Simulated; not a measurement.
CH₇AlBFSi. Total charge 0; spin multiplicity 1. The bonds changed during the relaxation, so this is another structure than the one it started from.

Z-matrix (Å, degrees):
```
B
Al 1 2.252
C 1 1.469 2 65.7
H 1 1.190 2 125.9 3 121.0
H 1 1.242 2 66.1 3 -131.0
H 2 1.579 1 124.8 3 80.1
H 2 1.580 1 105.9 3 -125.3
F 3 1.381 1 119.7 2 118.5
Si 3 1.894 1 125.3 2 -91.2
H 9 1.482 3 109.5 1 21.3
H 9 1.485 3 106.1 1 -97.9
H 9 1.486 3 111.9 1 143.5
```

(1) What are the harmonic wavenumbers in cm⁻¹ at PBE0-D4/def2-TZVP (finite differences of forces, unscaled)? (An estimate is asked.)

(2) Is this a minimum?

(3) Give the ideal-gas thermochemistry at 298.15 K and 1 bar (rigid rotor, harmonic oscillator; point group C1, symmetry number 1).

(4) And at 400, 500, 600, 800 and 1000 K?

(5) Rotational constants (cm⁻¹)?

## Answers

(1) The calculation gave: 129, 156, 191, 229, 254, 286, 371, 414, 441, 563, 589, 628, 659, 706, 763, 821, 914, 923, 930, 956, 1060, 1173, 1356, 1943, 1959, 2227, 2233, 2254, 2320, 2677.

(2) Yes, all 30 modes are real.

(3) Zero-point energy 180.2 kJ/mol; H(298) − E = 204.2 kJ/mol; entropy 359.8 J/(mol·K), of which translation 166.8, rotation 114.3, vibration 78.7; G(298) − E = 97.0 kJ/mol.

(4) 
```csv
T (K),H − E (kJ/mol),S (J/mol/K),G − E (kJ/mol)
400,219.3,402.9,58.1
500,236.3,440.9,15.8
600,255.1,475.2,-30.0
800,296.8,535.0,-131.2
1000,342.4,585.8,-243.4
```

(5) 0.1213, 0.08356, 0.0635.

Wall times of runs on this molecule (12 atoms): PBE0-D4/def2-TZVP relaxation, 31 s; PBE0-D4/def2-TZVP vibrational analysis, 7.5 min. They ran on 4 threads of Arm Neoverse V2 (where recorded). Some hosts were shared, and the program was a development build.
